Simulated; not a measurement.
Reactions of CH5FO2Si (`O[SiH2]OCF`).

Gas-phase electronic energies from the program, PBE0-D4/def2-TZVP geometries. CBS: MP2 limit from def2 TZ/QZ plus the TZ coupled-cluster correction, frozen cores. This one scheme is used for every species. Functionals use def2-TZVPP. For Ga, Se outer-core shells are correlated without core-valence functions, which leaves a few kJ/mol of doubt a bond. Scalar relativity is left out up to krypton. Each species was taken in one conformer, which may not be the lowest.

```tsv
reaction	PBE-D4 (eV)	HF/CBS(def2) (eV)
`O[SiH2]OCF` → `[CH]F` + `O[SiH2]O`	3.78	3.25
`O[SiH2]OCF` + `CN[SiH2]F` → `CN([SiH2]O)[SiH2]F` + `OCF`	0.28	0.52
`O[SiH2]OCF` → `OCF` + `O[SiH]`	2.80	3.07
`O[SiH2]OCF` → `OC(O)(F)[SiH3]`	2.30	2.87
`O[SiH2]OCF` → `OC[SiH](O)F`	-0.86	-0.66
`O[SiH2]OCF` + `C#CC(F)(F)F` → `C#C[SiH2]O` + `FCOC(F)(F)F`	0.53	0.46
`O[SiH2]OCF` + H–F → `FCO[SiH2]F` + H₂O	-0.41	-0.53
`O[SiH2]OCF` + `CN[SiH2]Cl` → `CN([SiH2]O)[SiH2]Cl` + `OCF`	0.34	0.60
`O[SiH2]OCF` + `[CH3][Ga]1[CH2][S]1` → `O[SiH2][Ga]1[CH2][S]1` + `COCF`	1.39	1.78
`O[SiH2]OCF` + H₂Se → `FCO[SiH2][SeH]` + H₂O	0.26	0.60
```

Q: Give the CCSD(T)/CBS values in the same order. (Estimate.)

A: The calculation gave: 3.58, 0.32, 3.00, 2.62, -0.90, 0.54, -0.44, 0.39, 1.68, 0.34 eV.

Largest T1 diagnostic: 0.018, for `[CH]F`.

Wall times of runs on species here: PBE0-D4/def2-TZVP vibrational analysis (18 runs), 0.8 s to 4.1 min each. They ran on 2 to 4 threads of various AMD EPYC and Arm Neoverse processors (where recorded), plus one NVIDIA H100 GPU for one of the runs. Some shared hosts and GPUs; development build.
